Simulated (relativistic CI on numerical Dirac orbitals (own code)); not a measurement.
**Calculated levels, Rg⁶⁵⁺**

Calculated at this level of theory: Dirac-Coulomb-Breit CI, KLI orbitals optimised for each configuration, a model potential for QED, unscaled Slater integrals (own radial code, finite nucleus).

Configurations in the expansion (outside the closed core [Ar] 3d10): 4s2 4p6 4d10, 4s2 4p6 4d9 4f, 4s2 4p5 4d10 4f, 4s 4p6 4d10 4f, 4s2 4p6 4d9 5s, 4s2 4p6 4d9 5p, 4s2 4p6 4d9 5d, 4s2 4p5 4d10 5s, 4p6 4d10 4f2, 4p6 4d9 4f3, 4p5 4d10 4f3, 4p6 4d9 4f2 5s, 4p6 4d9 4f2 5p, 4p6 4d9 4f2 5d. Double excitations out of closed p, d and f shells are left out; levels of such configurations are missing from the list, as are those of other unlisted configurations, and high levels can miss mixing partners. These lack a partner that the ground configuration has and come out too high: 4s2 4p5 4d10 5s.

```
No.    Configuration  Term  J  E (10³ cm⁻¹)    %  Landé g  Lifetime (s)         jj configuration (%)
  1     4s2 4p6 4d10    1S  0           0.0  100                                        closed (100)
  2   4s2 4p6 4d9 4f   3P°  0        2994.7  100                                 4d5/2^5 4f5/2 (100)
  3   4s2 4p6 4d9 4f   3P°  1        3050.8   66    1.149      1.09e-10           4d5/2^5 4f5/2 (97)
  4   4s2 4p6 4d9 4f   3H°  5        3093.6   53    1.015                        4d5/2^5 4f5/2 (100)
  5   4s2 4p6 4d9 4f   3D°  2        3110.5   53    1.047      2.27e-04           4d5/2^5 4f5/2 (99)
  6   4s2 4p6 4d9 4f   3F°  3        3149.6   55    1.037      1.36e-03           4d5/2^5 4f5/2 (99)
  7   4s2 4p6 4d9 4f   3G°  4        3156.9   50    1.016      7.90e-04          4d5/2^5 4f5/2 (100)
  8   4s2 4p6 4d9 4f   3H°  6        3427.6  100    1.155      2.27e-06          4d5/2^5 4f7/2 (100)
  9   4s2 4p6 4d9 4f   1D°  2        3445.2   51    1.121      8.16e-07           4d5/2^5 4f7/2 (99)
 10   4s2 4p6 4d9 4f   3F°  4        3503.5   66    1.150      1.87e-06          4d5/2^5 4f7/2 (100)
 11   4s2 4p6 4d9 4f   3G°  5        3528.2   82    1.153      1.61e-06          4d5/2^5 4f7/2 (100)
 12   4s2 4p6 4d9 4f   3D°  3        3538.0   48    1.131      1.26e-06           4d5/2^5 4f7/2 (99)
 13   4s2 4p6 4d9 4f   3D°  1        3693.4   50    0.883      5.00e-13           4d5/2^5 4f7/2 (82)
 14   4s2 4p6 4d9 4f   3H°  4        4230.7   83    0.824      4.30e-08  4d3/2^3 4d5/2^6 4f5/2 (100)
 15   4s2 4p6 4d9 4f   3F°  2        4265.3   52    0.855      4.21e-08   4d3/2^3 4d5/2^6 4f5/2 (99)
 16   4s2 4p6 4d9 4f   3G°  3        4339.1   69    0.824      4.02e-08  4d3/2^3 4d5/2^6 4f5/2 (100)
 17   4s2 4p6 4d9 4f   3P°  2        4569.4   47    1.267      4.38e-08   4d3/2^3 4d5/2^6 4f7/2 (99)
 18   4s2 4p6 4d9 4f   3H°  5        4614.9   46    1.031      3.93e-08  4d3/2^3 4d5/2^6 4f7/2 (100)
 19   4s2 4p6 4d9 4f   3F°  3        4659.0   41    1.129      3.99e-08  4d3/2^3 4d5/2^6 4f7/2 (100)
 20   4s2 4p6 4d9 4f   1P°  1        4668.4   78    0.936      7.18e-14   4d3/2^3 4d5/2^6 4f5/2 (85)
 21   4s2 4p6 4d9 4f   3G°  4        4674.4   47    1.063      4.01e-08  4d3/2^3 4d5/2^6 4f7/2 (100)
 22  4s2 4p5 4d10 4f    3D  1        7085.5  100    0.489      2.04e-13          4p3/2^3 4f5/2 (100)
 23  4s2 4p5 4d10 4f    3G  4        7150.5   54    1.024      2.00e-13          4p3/2^3 4f5/2 (100)
 24  4s2 4p5 4d10 4f    3D  2        7165.0   53    0.931      2.00e-13           4p3/2^3 4f5/2 (97)
 25  4s2 4p5 4d10 4f    3F  3        7198.3   51    0.988      1.99e-13          4p3/2^3 4f5/2 (100)
 26  4s2 4p5 4d10 4f    3G  5        7482.1  100    1.189      2.01e-13          4p3/2^3 4f7/2 (100)
 27  4s2 4p5 4d10 4f    1F  3        7530.8   44    1.129      2.02e-13          4p3/2^3 4f7/2 (100)
 28  4s2 4p5 4d10 4f    3F  4        7577.3   71    1.168      1.97e-13          4p3/2^3 4f7/2 (100)
 29  4s2 4p5 4d10 4f    1D  2        7588.0   63    0.993      2.10e-13           4p3/2^3 4f7/2 (97)
 30   4s2 4p6 4d9 5s    3D  3        9783.7  100    1.322      2.90e-08             4d5/2^5 5s (100)
 31   4s2 4p6 4d9 5s    1D  2        9803.0   59    1.056      1.06e-10             4d5/2^5 5s (100)
 32   4s2 4p6 4d9 5p   3P°  2       10680.1   49    1.282      1.42e-11          4d5/2^5 5p1/2 (100)
 33   4s2 4p6 4d9 5p   3F°  3       10692.6   45    1.098      1.33e-11          4d5/2^5 5p1/2 (100)
 34   4s2 4p6 4d9 5s    3D  1       10943.9  100    0.485      4.14e-09     4d3/2^3 4d5/2^6 5s (100)
 35   4s2 4p6 4d9 5s    3D  2       10955.3   59    1.086      1.16e-10     4d3/2^3 4d5/2^6 5s (100)
 36   4s2 4p6 4d9 5p   3F°  2       11842.3   75    0.752      1.35e-11  4d3/2^3 4d5/2^6 5p1/2 (100)
 37   4s2 4p6 4d9 5p   3D°  1       11874.0   50    0.825      4.59e-14  4d3/2^3 4d5/2^6 5p1/2 (100)
 38   4s2 4p6 4d9 5p   1D°  2       13462.0   45    1.213      2.80e-13           4d5/2^5 5p3/2 (94)
 39   4s2 4p6 4d9 5p   1P°  1       13462.1   55    1.108      2.60e-14           4d5/2^5 5p3/2 (93)
 40   4s2 4p6 4d9 5p   3F°  4       13465.8  100    1.240      1.99e-13          4d5/2^5 5p3/2 (100)
 41   4s2 4p6 4d9 5p   3D°  3       13508.8   71    1.229      1.96e-13          4d5/2^5 5p3/2 (100)
 42  4s2 4p5 4d10 4f    3G  3       13757.9   73    0.813      1.76e-14    4p1/2 4p3/2^4 4f5/2 (100)
 43  4s2 4p5 4d10 5s   3P°  2       13842.9   94    1.471      1.40e-13              4p3/2^3 5s (94)
 44  4s2 4p5 4d10 4f    3F  2       13854.2   44    0.877      1.77e-14    4p1/2 4p3/2^4 4f5/2 (100)
 45  4s2 4p5 4d10 5s   1P°  1       13877.4   62    1.143      2.97e-14              4p3/2^3 5s (93)
 46  4s2 4p5 4d10 4f    3D  3       14127.0   53    1.190      1.76e-14    4p1/2 4p3/2^4 4f7/2 (100)
 47  4s2 4p5 4d10 4f    3G  4       14150.8   41    1.072      1.75e-14    4p1/2 4p3/2^4 4f7/2 (100)
 48   4s2 4p6 4d9 5p   3P°  0       14597.4  100               2.09e-13  4d3/2^3 4d5/2^6 5p3/2 (100)
 49   4s2 4p6 4d9 5p   3P°  1       14636.9   51    1.037      1.24e-13  4d3/2^3 4d5/2^6 5p3/2 (100)
 50   4s2 4p6 4d9 5p   3F°  3       14638.0   53    1.057      1.99e-13  4d3/2^3 4d5/2^6 5p3/2 (100)
 51   4s2 4p6 4d9 5p   3D°  2       14663.9   53    1.057      1.92e-13  4d3/2^3 4d5/2^6 5p3/2 (100)
 52   4s2 4p6 4d9 5d    3P  1       14764.1   48    1.531      8.08e-14          4d5/2^5 5d3/2 (100)
 53   4s2 4p6 4d9 5d    3G  4       14791.1   51    1.037      8.12e-14          4d5/2^5 5d3/2 (100)
 54   4s2 4p6 4d9 5d    3D  2       14806.1   50    1.168      8.00e-14          4d5/2^5 5d3/2 (100)
 55   4s2 4p6 4d9 5d    3F  3       14822.5   49    1.075      8.01e-14          4d5/2^5 5d3/2 (100)
 56   4s2 4p6 4d9 5d    1P  1       15275.5   56    1.169      1.95e-13          4d5/2^5 5d5/2 (100)
 57   4s2 4p6 4d9 5d    3G  5       15285.9  100    1.191      1.89e-13          4d5/2^5 5d5/2 (100)
 58   4s2 4p6 4d9 5d    3D  3       15317.7   61    1.188      1.86e-13          4d5/2^5 5d5/2 (100)
 59   4s2 4p6 4d9 5d    1D  2       15322.0   48    1.185      1.81e-13          4d5/2^5 5d5/2 (100)
 60   4s2 4p6 4d9 5d    3F  4       15330.9   80    1.192      1.86e-13          4d5/2^5 5d5/2 (100)
 61   4s2 4p6 4d9 5d    3P  0       15481.2   71               1.66e-13           4d5/2^5 5d5/2 (90)
 62   4s 4p6 4d10 4f   3F°  2       15677.3  100    0.656      2.33e-14               4s 4f5/2 (100)
 63   4s 4p6 4d10 4f   3F°  3       15708.4   68    1.044      2.32e-14                4s 4f5/2 (99)
 64   4s2 4p6 4d9 5d    3G  3       15948.5   82    0.788      8.27e-14  4d3/2^3 4d5/2^6 5d3/2 (100)
 65   4s2 4p6 4d9 5d    3D  1       15948.6   54    0.800      8.17e-14  4d3/2^3 4d5/2^6 5d3/2 (100)
 66   4s2 4p6 4d9 5d    3F  2       15991.3   66    0.791      7.99e-14  4d3/2^3 4d5/2^6 5d3/2 (100)
 67   4s 4p6 4d10 4f   3F°  4       16040.3  100    1.238      2.33e-14               4s 4f7/2 (100)
 68   4s 4p6 4d10 4f   1F°  3       16097.9   68    1.017      2.33e-14                4s 4f7/2 (99)
 69   4s2 4p6 4d9 5d    1S  0       16196.8   71               8.26e-14   4d3/2^3 4d5/2^6 5d3/2 (90)
 70   4s2 4p6 4d9 5d    3P  1       16435.5   51    1.465      1.85e-13  4d3/2^3 4d5/2^6 5d5/2 (100)
```

Energies count from the lowest computed level; ° marks odd parity; lifetimes are radiative, by E1, M1, E2, M2, E3 decay to levels of this space only; some are left blank where a channel outside the calculation adds to the decay or the decay crosses a small, uncertain gap. Filled j subshells are mostly left out of the jj labels.

The mean weight of the leading LS term, summed over parents, in these 70 levels is 65 %, and that of the leading jj configuration (from the same eigenvectors) 99 %, so jj coupling describes them better and the LS labels are nominal.

At this charge energies of transitions that change n are usually good to better than 1 %, and those within a shell (Δn = 0) to a few per cent.

LS names give the leading component of a level, which can be under half, so a name can repeat, a term be missing and a line seem to break the LS rules.

Timing: the run behind this took 3.2 s (wall time) on one thread of Arm Neoverse N1. The host was shared with other jobs.
